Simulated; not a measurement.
## What each rung costs, and what it gives

Saddle point of CH₁₀OSi₂, closed shell (CH₆Si ([CH3][SiH3]) + SiH₄O ([OH][SiH3]) → CH₈OSi₂ ([CH3][SiH2][O][SiH3]) + H₂; bonds formed: Si1–O7, H2–H6; bonds broken: Si1–H2, H6–O7), PBE0-D4/def2-TZVP structure:

| atom | x (Å) | y (Å) | z (Å) |
| --- | --- | --- | --- |
| Si1 | -0.5376 | 0.0462 | -0.7681 |
| H2 | -0.5563 | 1.7134 | -0.3370 |
| H3 | 0.0309 | -1.3581 | -0.8294 |
| H4 | -0.3554 | 0.4634 | -2.1878 |
| C5 | -2.2921 | -0.2321 | -0.1877 |
| H6 | 0.3570 | 1.3663 | 0.3553 |
| O7 | 0.7773 | 0.3823 | 0.5464 |
| Si8 | 2.3099 | -0.2501 | 0.8265 |
| H9 | -2.2956 | -0.3858 | 0.8953 |
| H10 | -2.9307 | 0.6244 | -0.4080 |
| H11 | -2.7085 | -1.1300 | -0.6509 |
| H12 | 3.0157 | -0.4387 | -0.4617 |
| H13 | 3.0216 | 0.7381 | 1.6695 |
| H14 | 2.1635 | -1.5392 | 1.5376 |

Barriers are electronic and count from the start structure reached by relaxing down the imaginary mode.

Computed with an electronic-structure code (basis: as named in each row); correlated methods freeze the cores. B3LYP uses VWN-RPA correlation. Extrapolation: Hartree–Fock as exp(−7.88 √X), correlation as X^−2.97.

Times are rough, for one single point on 8 threads of a shared host (Arm Neoverse V1).

The estimate by CCSD(T) at an estimated basis limit (MP2 extrapolated from triple and quadruple zeta, plus CCSD(T) − MP2 in triple zeta) is 1.686 eV.

| method | basis | time (s) | barrier (eV) | method less estimate |
| --- | --- | --- | --- | --- |
| HF | STO-3G | under 1 | 2.849 | 1.163 |
| PBE-D4 | STO-3G | under 1 | 1.162 | -0.524 |
| SPW92 | def2-SVP | under 1 | 1.017 | -0.669 |
| B3LYP-D4 | 6-31G | under 1 | 1.591 | -0.094 |
| PBE-D4 | def2-SVP | under 1 | 1.361 | -0.324 |
| PBE0-D4 | def2-SVP | under 1 | 1.509 | -0.177 |
| SPW92 | def2-TZVPP | 1 | 1.084 | -0.602 |
| PBE-D4 | def2-TZVPP | 2 | 1.418 | -0.268 |
| BLYP-D4 | def2-TZVPP | 2 | 1.565 | -0.121 |
| B3LYP-D4 | def2-TZVPP | 2 | 1.656 | -0.030 |
| BHLYP-D4 | def2-TZVPP | 2 | 1.802 | 0.116 |
| PBE0-D4 | def2-TZVPP | 2 | 1.551 | -0.135 |
| CAM-B3LYP-D4 | def2-TZVPP | 2 | 1.680 | -0.006 |
| wB97M-V | def2-SVP | 3 | 1.550 | -0.136 |
| r2SCAN-D4 | def2-TZVPP | 3 | 1.503 | -0.183 |
| CCSD(T) | def2-SVP | 3 | 1.783 | 0.097 |
| r2SCAN0-D4 | def2-TZVPP | 3 | 1.594 | -0.091 |
| B2PLYP | def2-TZVPP | 4 | 1.716 | 0.031 |
| RPA on PBE | def2-TZVPP | 4 | 1.745 | 0.059 |
| PBE-QIDH | def2-TZVPP | 4 | 1.643 | -0.043 |
| wB97X-V | def2-TZVPP | 6 | 1.689 | 0.003 |
| wB97M-V | def2-TZVPP | 6 | 1.629 | -0.057 |
| B97M-V | def2-TZVPP | 6 | 1.590 | -0.096 |
| MP2 | def2-QZVPP | 18 | 1.631 | -0.055 |
| CCSD(T) | def2-TZVPP | 120 | 1.717 | 0.031 |

All methods are single points on the PBE0-D4 structures.

The T1 diagnostic stays at or below 0.012.

Labels in which every atom is bracketed show which atoms are joined, not bond orders.
